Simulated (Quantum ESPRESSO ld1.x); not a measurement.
Species: Ta3+. Configuration: [Xe] 4f14 5d2. Method: Dirac Kohn-Sham, PW91, spin-unpolarised, spherical densities, point nucleus; open shells fill j = l - 1/2 first; computed with ld1.x of Quantum ESPRESSO 7.5.

Spin-orbit splittings of the eigenvalues, e(l+1/2) - e(l-1/2), with zeta = 2 splitting/(2l+1) and mean radii in bohr:

| shell | occ. | splitting (eV) | zeta (eV) | <r> j=l-1/2 | <r> j=l+1/2 |
|---|---|---|---|---|---|
| 2p | 6 | 1271 | 847.1 | 0.06487 | 0.07271 |
| 3p | 6 | 273.6 | 182.4 | 0.1942 | 0.2088 |
| 3d | 10 | 59.58 | 23.83 | 0.1829 | 0.1874 |
| 4p | 6 | 63.01 | 42.00 | 0.4644 | 0.4975 |
| 4d | 10 | 11.57 | 4.629 | 0.5165 | 0.5279 |
| 4f | 14 | 1.986 | 0.5675 | 0.6320 | 0.6426 |
| 5p | 6 | 8.927 | 5.952 | 1.210 | 1.309 |
| 5d | 2 | 0.8172 | 0.3269 | 1.821 | 1.868 |

The run behind this took 0.79 s (wall time) on one thread (processor not recorded).
